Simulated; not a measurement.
Reactions of CH₈GaNSi, SMILES `C[SiH2][GaH][NH2]`.

Calculated with an electronic-structure code (gas phase, PBE0-D4/def2-TZVP geometries, no zero-point term in ΔE). CCSD(T)/CBS adds triple-zeta CCSD(T) − MP2 to the extrapolated MP2 energy (def2 sets, frozen cores). This one scheme is used for every species. DFT in def2-TZVPP. For As, Ga outer-core shells are correlated without core-valence functions, which leaves a few kJ/mol of doubt a bond. Scalar relativity is left out up to krypton. One conformer a species, not always the lowest.

```tsv
reaction	CCSD(T)/CBS(def2) (kJ/mol)
`C[SiH2][GaH][NH2]` + `[F][AlH][CH2]S` → `[NH2][GaH][CH2]S` + `C[SiH2][AlH][F]`	22
`C[SiH2][GaH][NH2]` + BH₃ → `[BH2][GaH][SiH2]C` + NH₃	62
`C[SiH2][GaH][NH2]` + `C[CH2][Al]([OH])[OH]` → `C[CH2][Al]([OH])[O]C` + `[NH2][GaH][SiH3]`	99
`C[SiH2][GaH][NH2]` → `C[SiH](N)[GaH2]`	?
`C[SiH2][GaH][NH2]` + `COC` → `COC[SiH2]C` + `[NH2][GaH2]`	37
`C[SiH2][GaH][NH2]` + `BCCN` → `BCC[SiH2]C` + `[NH2][GaH][NH2]`	?
`C[SiH2][GaH][NH2]` + `O[SiH2]OP` → `C[SiH2]P` + `[NH2][GaH][O][SiH2]O`	-105
`C[SiH2][GaH][NH2]` + `FCN[SiH3]` → `[NH2][GaH][CH2]F` + `C[SiH2]N[SiH3]`	-49
`C[SiH2][GaH][NH2]` + `[AsH3]` → `[NH2][GaH][AsH2]` + `C[SiH3]`	?
`C[SiH2][GaH][NH2]` + SiH₄ → `[NH2][GaH][SiH2][SiH3]` + CH₄	-23
```

**Question.** Fill in the missing values. (An estimate is asked.)

**Answer.** The program gave: `C[SiH2][GaH][NH2]` → `C[SiH](N)[GaH2]`: +21.6 kJ/mol; `C[SiH2][GaH][NH2]` + `BCCN` → `BCC[SiH2]C` + `[NH2][GaH][NH2]`: -89.7 kJ/mol; `C[SiH2][GaH][NH2]` + `[AsH3]` → `[NH2][GaH][AsH2]` + `C[SiH3]`: -47.5 kJ/mol.

Largest T1 diagnostic: 0.015, for `[NH2][GaH][SiH2][SiH3]`.

Wall-clock times of runs on species here (4 to 16 atoms): PBE0-D4/def2-TZVPP single point (29 runs), 0.25 to 6 s each on 2 to 4 threads, plus one NVIDIA H100 GPU for one of the runs; PBE0-D4/def2-TZVP vibrational analysis (25 runs), 1.7 s to 5 min each on 2 to 4 threads, plus one NVIDIA H100 GPU for one of the runs. They ran on various AMD EPYC, Arm Neoverse and Intel Xeon processors (where recorded). Some hosts and some GPUs were shared, and the program was a development build.
